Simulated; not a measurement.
Consider the substitution at a C–N bond: `[OH][GeH2][NH]CF` + `O[SiH3]` → `FCO[SiH3]` + `[NH2][GeH2][OH]`.

Program: an electronic-structure code. Geometries: PBE0-D4/def2-TZVP. ΔE: electronic, gas phase. CBS: MP2 limit from def2 TZ/QZ plus the TZ coupled-cluster correction, frozen cores. Functionals use def2-TZVPP. For Ge outer-core shells are correlated without core-valence functions, which leaves a few kJ/mol of doubt a bond. Scalar relativity is left out up to krypton. Each species was taken in one conformer, which may not be the lowest.

Q: Is it downhill or uphill in electronic energy at CCSD(T)/CBS, and by how much? (Best estimate.)

A: The calculation gave: Uphill: ΔE = +0.32 eV.

Q: What do these levels give: LDA (SPW92), BLYP-D4, revPBE, CAM-B3LYP, HF/def2-SVP, SCS-MP2/def2-QZVPP? (Best estimate.)

A: Computed: LDA (SPW92) 0.36, BLYP-D4 0.32, revPBE 0.30, CAM-B3LYP 0.29, HF/def2-SVP 0.21, SCS-MP2/def2-QZVPP 0.32 eV.

Largest T1 diagnostic among the species: 0.012.

In def2-TZVPP, CCSD(T) changes the Hartree–Fock value by +0.13 eV (the triples alone add +0.02 eV) and MP2 changes it by +0.17 eV. Leaving LDA and LC-ωPBE aside and taking each functional with its dispersion term where it has one, the values, not all of them listed here, spread over 0.06 eV, from BHLYP-D4 to revPBE-D4. LDA lies +0.03 eV from PBE without D4.

Wall-clock times of runs on species here (6 to 11 atoms): revPBE-D4/def2-TZVPP single point (4 runs), 0.8 to 2.4 s each; PBE0-D4/def2-TZVP vibrational analysis (4 runs), 22 s to 3.1 min each. They ran on 2 to 4 threads of Arm Neoverse V1 (where recorded). Some hosts were shared, so the times are rough. The program was a development build.
